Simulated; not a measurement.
Reactions of `BN(CC)[SiH2]Cl`.

Calculated with an electronic-structure code (gas phase, PBE0-D4/def2-TZVP geometries, no zero-point term in ΔE). CCSD(T)/CBS is the MP2 limit (def2-TZVPP, def2-QZVPP) plus CCSD(T) − MP2 in def2-TZVPP, frozen cores. This one scheme is used for every species. DFT in def2-TZVPP. Elements past krypton have def2 core potentials. For Br, Ga, Sb outer-core shells are correlated without core-valence functions, which leaves a few kJ/mol of doubt a bond. Scalar relativity is left out up to krypton. One conformer a species, not always the lowest.

```csv
reaction,B2PLYP (kJ/mol),ωB97M-V (kJ/mol),PBE0-D4 (kJ/mol)
`BN(CC)[SiH2]Cl` + `[SiH3][GaH][SH]` → `B[S][GaH][SiH3]` + `CCN[SiH2]Cl`,54,55,49
`BN(CC)[SiH2]Cl` + `B[SiH2]N[SiH3]` → `[SiH3]N[SiH2][SiH2]Cl` + `BN(B)CC`,-72,-73,-80
`BN(CC)[SiH2]Cl` + `S[SiH](Cl)Cl` → `Cl[SiH2]S[SiH](Cl)Cl` + `BNCC`,-16,-17,-27
`BN(CC)[SiH2]Cl` + `CC(O)[SiH3]` → `BOC(C)[SiH3]` + `CCN[SiH2]Cl`,-19,-15,-14
`BN(CC)[SiH2]Cl` + `NC(F)S` → `BNC(F)S` + `CCN[SiH2]Cl`,-3,-2,-2
`BN(CC)[SiH2]Cl` + `C[Si](O)(O)Br` → `CO[Si](C)(O)Br` + `BN(C)[SiH2]Cl`,57,60,60
`BN(CC)[SiH2]Cl` + `[SiH3]S` → `BS[SiH3]` + `CCN[SiH2]Cl`,43,45,39
`BN(CC)[SiH2]Cl` + `F[SiH2]N[SiH3]` → `BN([SiH3])[SiH2]F` + `CCN[SiH2]Cl`,18,18,17
`BN(CC)[SiH2]Cl` + `N[SiH](O)O` → `O[SiH](O)N[SiH2]Cl` + `BNCC`,-27,-27,-29
`BN(CC)[SiH2]Cl` + `[CH3][SbH2]` → `C[CH2][SbH2]` + `BN(C)[SiH2]Cl`,12,14,13
```

Give the CCSD(T)/CBS values in the same order. (Best estimate.)

The calculation gave: 54, -72, -16, -13, -1, 62, 44, 19, -24, 12 kJ/mol.

Largest T1 diagnostic: 0.014, for `B[S][GaH][SiH3]`.

Wall-clock times of runs on species here (6 to 15 atoms): PBE0-D4/def2-TZVPP single point (25 runs), 2 to 10 s each on 2 to 4 threads, plus one NVIDIA H100 GPU for 4 of the runs; PBE0-D4/def2-TZVP vibrational analysis (18 runs), 28 s to 4 min each on 2 to 4 threads, plus one NVIDIA H100 GPU for 3 of the runs. They ran on various AMD EPYC, Arm Neoverse and Intel Xeon processors (where recorded). Some hosts and some GPUs were shared, and the program was a development build.
